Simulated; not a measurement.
The radium ion Ra1.5+, 86.5 electrons, occupied as [Hg] 6p(up 3, down 2.5) 7s1 (fractional occupations, a model configuration). Method: scalar-relativistic Kohn-Sham, PBEsol, spin-polarised, spherical densities, point nucleus; open shells are filled with parallel spins first (spin-orbit coupling, left out, can overturn this in heavy ions); computed with a radial shooting solver on a logarithmic mesh with Libxc functionals. Some entries of the table are withheld. Estimate them.

| orbital | occ. | eigenvalue (hartree) | <r^2> (bohr^2) |
|---|---|---|---|
| 1s up | 1 | -3830.055 | 0.0002958 |
| 1s down | 1 | -3830.055 | 0.0002958 |
| 2s up | 1 | -704.2222 | 0.004448 |
| 2s down | 1 | -704.2218 | 0.004448 |
| 2p up | 3 | -593.2093 | 0.003897 |
| 2p down | 3 | -593.2087 | 0.003897 |
| 3s up | 1 | -174.9899 | 0.02852 |
| 3s down | 1 | -174.9893 | 0.02852 |
| 3p up | 3 | -143.8207 | 0.03014 |
| 3p down | 3 | -143.8201 | 0.03014 |
| 3d up | 5 | -114.9817 | 0.02502 |
| 3d down | 5 | -114.9811 | 0.02502 |
| 4s up | 1 | -43.22999 | 0.1334 |
| 4s down | 1 | -43.22914 | 0.1334 |
| 4p up | 3 | -33.03607 | 0.1544 |
| 4p down | 3 | -33.03516 | 0.1544 |
| 4d up | 5 | -22.17329 | 0.1701 |
| 4d down | 5 | -22.17227 | 0.1701 |
| 4f up | 7 | -10.42955 | 0.1772 |
| 4f down | 7 | -10.42847 | 0.1772 |
| 5s up | 1 | -9.32210 | 0.5977 |
| 5s down | 1 | -9.31995 | 0.5977 |
| 5p up | 3 | -6.27585 | 0.7652 |
| 5p down | 3 | -6.27352 | 0.7648 |
| 5d up | 5 | -2.95352 | 1.129 |
| 5d down | 5 | -2.94954 | 1.126 |
| 6s up | 1 | -1.68907 | (1) |
| 6s down | 1 | -1.67493 | (2) |
| 6p up | 3 | -0.99921 | 4.743 |
| 6p down | 2.5 | -0.98027 | 4.682 |
| 7s up | 1 | -0.41367 | 17.55 |
| 7s down | 0 | -0.37798 | 17.32 |

Answer. 
(1) 6s up <r^2> (bohr^2): 3.088
(2) 6s down <r^2> (bohr^2): 3.071

Cost: the run behind this took 0.44 s of wall time on one thread (processor not recorded).
